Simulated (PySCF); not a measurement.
How do the members of this family differ from one of them?

PySCF, PBE0/def2-SVPD, density fitting, gas phase; each molecule at its own GFN2-xTB geometry, one conformer. Singlet excitations by full TDDFT with frozen cores and triplets by Tamm–Dancoff TDDFT. 

Torsions of the conformers computed, which needn't be the lowest (atom-mapped SMILES):
- `[O:1]=[C:2]([SiH3:3])[C:4]([F:5])([F:6])[F:7]`: O1–C2–C4–F5 17°
- `[NH2:1][C:2](=[O:3])[SiH3:4]`: H–N1–C2–O3 180°, H–N1–C2–O3 0°
- `[CH3:1][O:2][C:3](=[O:4])[SiH3:5]`: C1–O2–C3–O4 0°
- `[CH3:1][CH:2]([CH3:3])[O:4][SiH3:5]`: C1–C2–O4–Si5 65°
- `[CH3:1][C:2](=[O:3])[NH:4][SiH3:5]`: C1–C2–N4–Si5 -179°

Reference: `CN[SiH3]`, with HOMO energy -6.73 eV, LUMO energy 0.33 eV, lowest singlet excitation 5.65 eV, lowest triplet excitation 5.38 eV, mean polarisability 49.4 au and dipole moment 1.05 D.

Changes against it:

```json
{"molecule": "O=C([SiH3])C(F)(F)F", "Δ HOMO energy (eV)": "-1.31", "Δ LUMO energy (eV)": "-2.78", "Δ lowest singlet excitation (eV)": "-2.27", "Δ lowest triplet excitation (eV)": "-2.73", "Δ mean polarisability (au)": "+7.5", "Δ dipole moment (D)": "+1.58"}
{"molecule": "C[Si](C)(C)O[SiH3]", "Δ HOMO energy (eV)": "-1.25", "Δ LUMO energy (eV)": "-0.15", "Δ lowest singlet excitation (eV)": "+1.34", "Δ lowest triplet excitation (eV)": "+1.38", "Δ mean polarisability (au)": "+41.6", "Δ dipole moment (D)": "-0.48"}
{"molecule": "NC(=O)[SiH3]", "Δ HOMO energy (eV)": "-0.42", "Δ LUMO energy (eV)": "-0.72", "Δ lowest singlet excitation (eV)": "-0.87", "Δ lowest triplet excitation (eV)": "-1.24", "Δ mean polarisability (au)": "+4.0", "Δ dipole moment (D)": "+2.58"}
{"molecule": "FC(F)(F)[SiH3]", "Δ HOMO energy (eV)": "-2.94", "Δ LUMO energy (eV)": "-0.50", "Δ lowest singlet excitation (eV)": "+2.82", "Δ lowest triplet excitation (eV)": "+2.15", "Δ mean polarisability (au)": "-5.9", "Δ dipole moment (D)": "+1.62"}
{"molecule": "CC(C)(C)[SiH3]", "Δ HOMO energy (eV)": "-1.17", "Δ LUMO energy (eV)": "+0.12", "Δ lowest singlet excitation (eV)": "+1.60", "Δ lowest triplet excitation (eV)": "+1.48", "Δ mean polarisability (au)": "+28.6", "Δ dipole moment (D)": "-0.46"}
{"molecule": "C=C(C)[SiH3]", "Δ HOMO energy (eV)": "-0.84", "Δ LUMO energy (eV)": "-0.45", "Δ lowest singlet excitation (eV)": "+1.17", "Δ lowest triplet excitation (eV)": "-1.12", "Δ mean polarisability (au)": "+16.1", "Δ dipole moment (D)": "-0.48"}
{"molecule": "CC(C)[SiH3]", "Δ HOMO energy (eV)": "-1.37", "Δ LUMO energy (eV)": "+0.15", "Δ lowest singlet excitation (eV)": "+1.76", "Δ lowest triplet excitation (eV)": "+1.63", "Δ mean polarisability (au)": "+16.6", "Δ dipole moment (D)": "-0.39"}
{"molecule": "COC(=O)[SiH3]", "Δ HOMO energy (eV)": "-1.11", "Δ LUMO energy (eV)": "-1.02", "Δ lowest singlet excitation (eV)": "-0.57", "Δ lowest triplet excitation (eV)": "-0.99", "Δ mean polarisability (au)": "+11.0", "Δ dipole moment (D)": "+0.82"}
{"molecule": "CC(C)O[SiH3]", "Δ HOMO energy (eV)": "-1.28", "Δ LUMO energy (eV)": "-0.02", "Δ lowest singlet excitation (eV)": "+1.28", "Δ lowest triplet excitation (eV)": "+1.26", "Δ mean polarisability (au)": "+18.5", "Δ dipole moment (D)": "+0.13"}
{"molecule": "C/N=C/[SiH3]", "Δ HOMO energy (eV)": "-0.27", "Δ LUMO energy (eV)": "-1.02", "Δ lowest singlet excitation (eV)": "-1.27", "Δ lowest triplet excitation (eV)": "-1.87", "Δ mean polarisability (au)": "+14.2", "Δ dipole moment (D)": "+0.26"}
{"molecule": "CC(=O)N[SiH3]", "Δ HOMO energy (eV)": "-0.98", "Δ LUMO energy (eV)": "-0.15", "Δ lowest singlet excitation (eV)": "+0.11", "Δ lowest triplet excitation (eV)": "-0.12", "Δ mean polarisability (au)": "+12.6", "Δ dipole moment (D)": "+2.38"}
```

Rows whose labels were lost:

| row | Δ HOMO energy (eV) | Δ LUMO energy (eV) | Δ lowest singlet excitation (eV) | Δ lowest triplet excitation (eV) | Δ mean polarisability (au) | Δ dipole moment (D) |
| --- | --- | --- | --- | --- | --- | --- |
| P | -0.65 | -0.52 | +0.19 | +0.11 | +0.5 | +0.31 |
| Q | -0.66 | -1.54 | -1.08 | -1.48 | +39.5 | +0.84 |
| R | -0.29 | -1.14 | -0.11 | -1.69 | +40.2 | -0.19 |

Task: Which row belongs to which of `[SiH3]c1ccncc1`, `[SiH3]S` and `[SiH3]c1cccs1`?

Result: P = `[SiH3]S`, Q = `[SiH3]c1ccncc1` and R = `[SiH3]c1cccs1`. P and Q are told apart most clearly by the mean polarisability (+0.5 against +39.5 au); P and R are told apart most clearly by the mean polarisability (+0.5 against +40.2 au); Q and R are told apart most clearly by the lowest singlet excitation (-1.08 against -0.11 eV).

Task: Which row has the smallest HOMO–LUMO gap and which the largest, and does the HOMO or the LUMO shift more there?

Result: Smallest, counted from the reference: `O=C([SiH3])C(F)(F)F`, -1.47 eV (HOMO -1.31, LUMO -2.78), the larger shift being that of the LUMO. Largest: `FC(F)(F)[SiH3]`, +2.44 eV (HOMO -2.94, LUMO -0.50), the larger shift being that of the HOMO.

Task: Fit a straight line for the change of the lowest singlet excitation against that of the lowest triplet excitation over the labelled rows, and test it on P, Q and R.

Result: Over the 11 labelled rows the slope is 0.857 eV/eV, the intercept +0.48 eV, r = 0.92 and the standard error 0.63 eV. P: predicted +0.57, computed +0.19 eV; Q: predicted -0.79, computed -1.08 eV; R: predicted -0.97, computed -0.11 eV. The mean miss is 0.51 eV, against 0.8 eV for guessing the labelled rows' mean: the line helps only a little.

Run times: 15 timed runs behind this (TDDFT PBE0/def2-SVPD; inputs of 6 to 18 atoms) needed 1.7 to 48 s of wall time each (median 16 s), on one thread (processor not recorded).
